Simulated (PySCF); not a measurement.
Input of a run (PBE0-D3(BJ)/def2-SVP geometry optimisation, gas phase (PySCF 2.14.0)), started from GFN2-xTB:
```
{"job": {"xc": "PBE0", "basis": "def2-SVP", "d3": "d3bj", "grid": 1, "shake": 0.01, "kind": "geom"}, "charge": 0, "multiplicity": 1}
O      2.586490     1.386590    -0.048850
N      2.075470     0.295690    -0.138270
O      2.682620    -0.732630    -0.307580
C      0.714210     0.207990    -0.038000
C     -0.101630    -0.928960    -0.106450
C     -1.462060    -0.607250     0.044740
C     -1.664940     0.725560     0.212170
S     -0.222270     1.656830     0.193290
H      0.304250    -1.902210    -0.217250
H     -2.247570    -1.346220     0.039830
H     -2.626440     1.218770     0.350690
```

Output (energies in Eh, forces in Eh/bohr):
```
step   0  E = -756.59107776  max force = 0.070701
step   1  E = -756.59344757  max force = 0.019803
step   2  E = -756.59417368  max force = 0.010322
step   3  E = -756.59532650  max force = 0.017295
step   4  E = -756.59527130  max force = 0.012339
step   5  E = -756.59631602  max force = 0.006041
step   6  E = -756.59611158  max force = 0.008516
step   7  E = -756.59649546  max force = 0.001711
step   8  E = -756.59651294  max force = 0.001934
step   9  E = -756.59657054  max force = 0.000622
step  10  E = -756.59657235  max force = 0.001066
step  11  E = -756.59657898  max force = 0.000337
optimisation converged
```

Question: Summarise the run.

Answer: The energy falls by 3.5 kcal/mol over 12 energy and gradient evaluations, the largest force component goes from 0.0707 to 3.4e-04 Eh/bohr, and the atoms move by 0.027 Å rms after alignment. The bond that changes most is N2–C4 (nitro nitrogen to aromatic carbon bearing nitrogen), which lengthens by 0.068 Å. Bonds longer at the end by more than 0.005 Å: 6 of 11; shorter: 3. Among the angles that change most is N2–C4–C5, from 128.9° to 126.5°. The energy rose by more than 1e-6 Eh at steps 4 and 6. The first step brought 43 % of the lowering.

Question: What are the final bond lengths?

Answer: O1=N2 1.215 Å, N2–O3 1.211 Å, N2–C4 1.436 Å, C4–C5 1.372 Å, C5–C6 1.416 Å, C6–C7 1.376 Å, C7–S8 1.712 Å, C4–S8 1.720 Å, C5–H9 1.089 Å, C6–H10 1.090 Å, C7–H11 1.090 Å. Numbering counts from 1 in the input's order; the species is `O=[N+]([O-])c1cccs1`.

The run used 131 basis functions and 96 SCF cycles in all. Time: 2.0 min wall; peak memory 0.51 GiB. Hardware: Intel Xeon Platinum 8259CL at 2.50 GHz, one thread, shared host.

PBE0-D3(BJ)/def2-SVP frequencies: not computed here.

Shape of the structure used: `[O:1]=[N+:2]([O-:3])[c:4]1[cH:5][cH:6][cH:7][s:8]1`: O1–N2–C4–C5 -179°.
